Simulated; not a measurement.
Cl XIII, 5 electrons, occupied as [He] 2s1 2p1 3d1 (not the ground configuration). Method: scalar-relativistic Kohn-Sham, SCAN, spin-polarised, spherical densities, finite nucleus; open shells are filled with parallel spins first; meta-GGA in the generalised Kohn-Sham scheme; Fermi nuclear charge, rms radius 3.3654 fm; computed with a radial shooting solver on a logarithmic mesh with Libxc functionals.

Normalised radial functions P(r) = r R(r), r in bohr:

| r | 1s down | 2p up |
|---|---|---|
| 0.003672 | 0.4843 | 0.0027 |
| 0.004593 | 0.5955 | 0.0042 |
| 0.005701 | 0.7241 | 0.0063 |
| 0.007132 | 0.8826 | 0.0097 |
| 0.008852 | 1.0621 | 0.0146 |
| 0.01107 | 1.2774 | 0.0223 |
| 0.01374 | 1.5127 | 0.0334 |
| 0.01706 | 1.7720 | 0.0498 |
| 0.02134 | 2.0583 | 0.0750 |
| 0.02649 | 2.3380 | 0.1103 |
| 0.03314 | 2.6100 | 0.1629 |
| 0.04113 | 2.8270 | 0.2344 |
| 0.05145 | 2.9688 | 0.3362 |
| 0.06386 | 2.9889 | 0.4672 |
| 0.07925 | 2.8648 | 0.6344 |
| 0.09915 | 2.5707 | 0.8450 |
| 0.1231 | 2.1445 | 1.0765 |
| 0.154 | 1.6094 | 1.3238 |
| 0.1911 | 1.0840 | 1.5334 |
| 0.239 | 0.6179 | 1.6691 |
| 0.2967 | 0.2996 | 1.6705 |
| 0.3682 | 0.1162 | 1.5145 |
| 0.4606 | 0.0326 | 1.1994 |
| 0.5717 | 0.0068 | 0.8206 |
| 0.7153 | 0.0009 | 0.4529 |
| 0.8877 | 0.0001 | 0.2013 |
| 1.111 | 0.0000 | 0.0639 |
| 1.378 | 0.0000 | 0.0146 |
| 1.711 | 0.0000 | 0.0021 |
| 2.14 | 0.0000 | 0.0002 |
| 2.656 | 0.0000 | 0.0000 |

1s down: eigenvalue -3339.5 eV, 0 radial nodes, <r> = 0.0901 bohr, 90 % of the charge inside 0.161 bohr. 2p up: eigenvalue -652.39 eV, 0 radial nodes, <r> = 0.338 bohr, 90 % of the charge inside 0.544 bohr.

Empty levels of this run are not shown, since the potential may be unsettled where no density lies.

The run behind this needed 0.16 s (wall time) on one thread (processor not recorded).
